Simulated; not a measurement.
A geometry optimisation was started from the structure below. [NH3(SiH3)]+, start shape: square planar, trans H/H, H/Si.

```xyz
8

N      0.0000     0.9774     0.0000
H      1.0326     0.9774     0.0000
H      0.0000     2.0100     0.0000
H     -1.0326     0.9774     0.0000
Si     0.0000    -0.8650     0.0000
H      0.0000    -1.3591     1.3951
H     -1.2082    -1.3591    -0.6976
H      1.2082    -1.3591    -0.6976
```
Charge +1, spin multiplicity 1.

**Question.** Describe the outcome of relaxing it with PBE/def2-TZVP, restricted.

**Answer.** After 12 energy evaluations the energy has fallen by 3.79 eV and the intended bonds are there, in a shape that is tetrahedral. The end point (C3v): minimum.

Final distances N1–H2 1.031 Å, N1–H3 1.031 Å, N1–H4 1.031 Å, N1–Si5 1.916 Å; angles at N1 107, 107, 107, 112, 112, 112°.

Bonds are judged by distance (1.2 times the sum of covalent radii, 1.32 for bridging hydrogen, 1.5 where pieces are held stiffly; atoms across a flat four-ring of two O, N, S or halogen bridges, and doubly bridged s-block atoms, are not joined).

The first relaxation and Hessian took around 40 core-seconds (rough).
